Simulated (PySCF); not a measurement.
Isomers of C5H9F3Ge, mass 199.987 u with the commonest isotopes. Theory: PBE0-D3(BJ)/def2-SVP geometry optimisation, gas phase (PySCF). One conformer each, none proved a minimum here; rigid rotors.

Question: Order these by rotational constant A, smallest first.
A. `[CH2:1]=[C:2]([CH2:3][GeH3:4])[CH2:5][C:6]([F:7])([F:8])[F:9]` with C1–C2–C3–Ge4 99°, C1–C2–C5–C6 98°
B. `[CH3:1][C:2]1([C:3]([F:4])([F:5])[F:6])[CH2:7][GeH2:8][CH2:9]1` with C1–C2–C7–Ge8 137°, C2–C7–Ge8–C9 -11°, C7–Ge8–C9–C2 11°, C1–C2–C9–Ge8 -137°
C. `[F:1][C:2]([F:3])([F:4])[C@@H:5]1[CH2:6][CH2:7][GeH2:8][CH2:9]1` with C2–C5–C6–C7 -178°, C5–C6–C7–Ge8 37°, C6–C7–Ge8–C9 -13°, C7–Ge8–C9–C5 -13°

Answer: B (2078 MHz), A (2184 MHz), C (2581 MHz).

Question: Order these by radius of gyration √(Σ m r²/M), largest first.
A. `[CH3:1][C:2]1([C:3]([F:4])([F:5])[F:6])[CH2:7][GeH2:8][CH2:9]1` with C1–C2–C7–Ge8 137°, C2–C7–Ge8–C9 -11°, C7–Ge8–C9–C2 11°, C1–C2–C9–Ge8 -137°
B. `[CH2:1]=[C:2]([CH2:3][GeH3:4])[CH2:5][C:6]([F:7])([F:8])[F:9]` with C1–C2–C3–Ge4 99°, C1–C2–C5–C6 98°
C. `[F:1][C:2]([F:3])([F:4])[C@@H:5]1[CH2:6][CH2:7][GeH2:8][CH2:9]1` with C2–C5–C6–C7 -178°, C5–C6–C7–Ge8 37°, C6–C7–Ge8–C9 -13°, C7–Ge8–C9–C5 -13°

Answer: B (2.457 Å), C (2.231 Å), A (1.985 Å).

Question: Order these by rotational constant B, largest first.
A. `[CH2:1]=[C:2]([CH2:3][GeH3:4])[CH2:5][C:6]([F:7])([F:8])[F:9]` with C1–C2–C3–Ge4 99°, C1–C2–C5–C6 98°
B. `[CH3:1][C:2]1([C:3]([F:4])([F:5])[F:6])[CH2:7][GeH2:8][CH2:9]1` with C1–C2–C7–Ge8 137°, C2–C7–Ge8–C9 -11°, C7–Ge8–C9–C2 11°, C1–C2–C9–Ge8 -137°
C. `[F:1][C:2]([F:3])([F:4])[C@@H:5]1[CH2:6][CH2:7][GeH2:8][CH2:9]1` with C2–C5–C6–C7 -178°, C5–C6–C7–Ge8 37°, C6–C7–Ge8–C9 -13°, C7–Ge8–C9–C5 -13°

Answer: B (790.4 MHz), C (591.3 MHz), A (484.8 MHz).

```tsv
SMILES	point group	Ia (u·Å²)	Ib (u·Å²)	Ic (u·Å²)	κ	μa (D)	μb (D)	μc (D)
CC1(C(F)(F)F)[CH2][GeH2][CH2]1	Cs	243.17	639.40	693.59	-0.91	1.21	1.63	0.00
FC(F)(F)[C@@H]1C[CH2][GeH2][CH2]1	C1	195.81	854.74	940.53	-0.95	1.88	0.59	0.38
C=C([CH2][GeH3])CC(F)(F)F	C1	231.43	1042.49	1141.09	-0.95	1.45	0.59	0.51
```

Timing: 3 timed runs behind this (PBE0-D3(BJ)/def2-SVP geometry optimisation; inputs of 18 atoms) needed 2.9 to 4 min of wall time each, on one thread of Arm Neoverse V1. The hosts were shared with other jobs, which can slow a run.
